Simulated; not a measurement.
```xyz
11

F    -0.087    2.281    1.186
C     0.453    1.336    0.434
Cl    0.173    1.613   -1.429
Si    1.906    0.179    0.310
B    -0.026   -0.001   -0.182
Si   -1.631   -1.160   -0.336
H     3.061    0.522   -0.554
H     2.283   -0.323    1.654
H    -2.898   -0.380   -0.391
H    -1.559   -2.018   -1.550
H    -1.675   -2.049    0.858
```

Charge 0, multiplicity 1.

Problem. List the r2SCAN/def2-TZVPP orbital energies in eV. (An estimate is asked.)

Solution. The calculation gave: Occupied: -2754.89, -1791.36, -1790.67, -667.56, -276.76, -256.20, -194.79, -194.63, -194.54, -181.06, -141.84, -141.17, -96.74, -96.68, -96.67, -96.02, -96.02, -96.01, -33.25, -23.60, -18.36, -15.40, -14.00, -13.51, -12.75, -12.01, -10.67, -10.28, -9.82, -8.90, -8.81, -8.65, -8.29, -6.66, -6.41. Lowest empty: -2.18, -1.64, -0.70, 0.10, 0.67, 0.78, 1.20, 1.25.
